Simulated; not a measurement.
Results of a calculation; reference values are marked as such.
These are the eigenvalues of the occupied orbitals of an atom or ion with whole-number occupations (eV). Level of theory: scalar-relativistic Kohn-Sham, r2SCAN, spin-polarised, spherical densities, finite nucleus; meta-GGA in the generalised Kohn-Sham scheme; Fermi nuclear charge, rms radius of each element as measured or else 0.836 A^(1/3) + 0.57 fm (a radial shooting solver on a logarithmic mesh with Libxc functionals).

orbital  eigenvalue
1s down   -143270.5
1s up     -143270.5
2s up     -28176.36
2s down   -28175.89
2p up     -22755.64
2p down   -22755.23
3s up     -7729.558
3s down   -7729.454
3p up     -6248.607
3p down   -6248.474
3d up     -5123.360
3d down   -5123.048
4s up     -2469.696
4s down   -2469.362
4p up     -1984.627
4p down   -1984.392
4d up     -1552.653
4d down   -1552.336
4f up     -1118.381
4f down   -1118.005
5s up     -967.0234
5s down   -965.4145
5p up     -804.0033
5p down   -802.1161
5d up     -643.8505
5d down   -641.9083

Which element is it, and in what charge state? The configuration may be excited. Open shells, if any, are filled with parallel spins first.

Answer. Z = 100, fermium, charge +23: Fm23+ in [Xe] 4f14 5d9. The list shows which subshells hold electrons but not how many an open one holds; the 1s level, -5265.1 hartree, gives Z - s = 102.6 by -(Z - s)^2/2, which with screening and relativity narrows Z to a few neighbours, and the depths of the outer levels then fix element, charge and occupations together.

Time and hardware: the calculation behind this took 0.26 s (wall time) on one thread (processor not recorded).
